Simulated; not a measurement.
Reactions of AlBH₅NO (`B[O][AlH][NH2]`).

Isolated molecules relaxed with PBE0-D4/def2-TZVP; ΔE leaves out vibrations. CBS: MP2 limit from def2 TZ/QZ plus the TZ coupled-cluster correction, frozen cores. This one scheme is used for every species. DFT in def2-TZVPP. B3LYP here is the variant with VWN-RPA as its local correlation; programs differ in this. Open shells (•) are unrestricted, without spin–orbit coupling. For Br outer-core shells are correlated without core-valence functions, which leaves a few kJ/mol of doubt a bond. Scalar relativity is left out up to krypton. One conformer a species, not always the lowest.

```csv
reaction,B3LYP-D4 (kJ/mol),HF/CBS(def2) (kJ/mol)
`B[O][AlH][NH2]` + BH₃ → `B[O][AlH][BH2]` + NH₃,123,133
`B[O][AlH][NH2]` + CH₃SH → `B[O][AlH][CH2]S` + NH₃,96,110
`B[O][AlH][NH2]` + `NCS` → `BSCN` + `[NH2][AlH][OH]`,40,62
`B[O][AlH][NH2]` + `S=C[SiH2]Br` → `[NH2][AlH][CH]=S` + `BO[SiH2]Br`,42,36
`B[O][AlH][NH2]` + `CC(N)F` → `BCC(N)F` + `[NH2][AlH][OH]`,149,158
`B[O][AlH][NH2]` + `N#CO` → `BOC#N` + `[NH2][AlH][OH]`,21,21
`B[O][AlH][NH2]` + `COB[SiH3]` → `BOB[SiH3]` + `C[O][AlH][NH2]`,53,42
`B[O][AlH][NH2]` + `C=N` → `BN=C` + `[NH2][AlH][OH]`,16,51
`B[O][AlH][NH2]` + HCl → `[NH2][AlH][Cl]` + `BO`,-29,-28
`B[O][AlH][NH2]` → `[NH2][AlH]`• + `B[O]`•,462,395
```

**Question.** Give the CCSD(T)/CBS values in the same order. (Estimate.)

**Answer.** The calculation gave: 122, 95, 35, 38, 142, 16, 51, 25, -33, 501 kJ/mol.

Largest T1 diagnostic: 0.040, for `B[O]`•, so its coupled-cluster energy is less sure.

Wall times of runs on species here (2 to 12 atoms): PBE0-D4/def2-TZVPP single point (26 runs), 0.2 to 5.5 s each; PBE0-D4/def2-TZVP vibrational analysis (23 runs), 1.5 s to 3 min each. They ran on 2 to 4 threads of various AMD EPYC, Arm Neoverse and Intel Xeon processors (where recorded). Some hosts were shared, so the times are rough. The program was a development build.
